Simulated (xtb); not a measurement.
xtb input:

```bash
xtb mol.xyz --gfn 2 --sp --chrg 1 --uhf 2
```
mol.xyz:
```
2

Zn    -0.00000000    -0.00000000    -0.04961585
H      0.00000000     0.00000000     1.48847542
```

**Question.** Predict the final energy.

**Answer.** -0.32065 Eh (GFN2-xTB).
